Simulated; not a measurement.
C₈H₉, charge +1, singlet, at a GFN2-xTB geometry (a state made from the parent by changing its charge). Base run: the program with PBE/def2-SVP.

The program was given this input:
Input:
```yaml
crystal:
  periodic: [false, false, false]
  atoms:
    - {symbol: C, position_ang: [2.55823815, -0.82392382, 0.26936967]}
    - {symbol: C, position_ang: [1.22462785, -0.19824241, 0.06927179]}
    - {symbol: C, position_ang: [1.21586897, 1.17267836, -0.33774433]}
    - {symbol: C, position_ang: [-0.03220775, 1.57028494, -0.46734828]}
    - {symbol: C, position_ang: [-1.26294586, 1.12002317, -0.34365766]}
    - {symbol: C, position_ang: [-1.21556843, -0.24940498, 0.06536973]}
    - {symbol: C, position_ang: [-2.52209614, -0.93359853, 0.25214904]}
    - {symbol: C, position_ang: [0.01747502, -0.85348942, 0.25478576]}
    - {symbol: H, position_ang: [3.15353020, -0.77018236, -0.64108426]}
    - {symbol: H, position_ang: [3.11122387, -0.31150973, 1.05583863]}
    - {symbol: H, position_ang: [2.44467014, -1.86792137, 0.54928201]}
    - {symbol: H, position_ang: [2.12990282, 1.71614759, -0.48937936]}
    - {symbol: H, position_ang: [-2.19833044, 1.62320590, -0.50389399]}
    - {symbol: H, position_ang: [-2.36723485, -1.94282864, 0.62452369]}
    - {symbol: H, position_ang: [-3.14869236, -0.39299632, 0.95983261]}
    - {symbol: H, position_ang: [-3.06406182, -0.99140305, -0.69138899]}
    - {symbol: H, position_ang: [0.03864135, -1.88847572, 0.56309524]}
basis:
  gaussian:
    orbitals: def2-SVP
hamiltonian:
  xc: pbe
total_charge: 1
```

Each row names what was changed in the base input (with any setting that the change needs).

| change | ΔE vs base (mEh) |
|---|---|
| base | 0.000 |
| lower_state_search = full | 0.000 |
| lower_state_search = light | 0.000 |
| point_charge = charge:0.5 position_ang:3.983, -4.465, -2.3256 | 39.588 |
| final_grid = 10, 20, 41 | 0.000 |
| fitting.mean_field = def2-universal-JKFIT | -0.119 |
| point_charge = charge:-1.0 position_ang:2.8791, 4.9702, 2.088 | -90.671 |
| lower_state_search = off | 0.000 |
| final_grid = 6, 12, 29 | -0.003 |
| point_charge = charge:1.0 position_ang:-4.8658, -0.3917, -3.8919 | 83.125 |
| nuclear_model = gaussian | 0.025 |
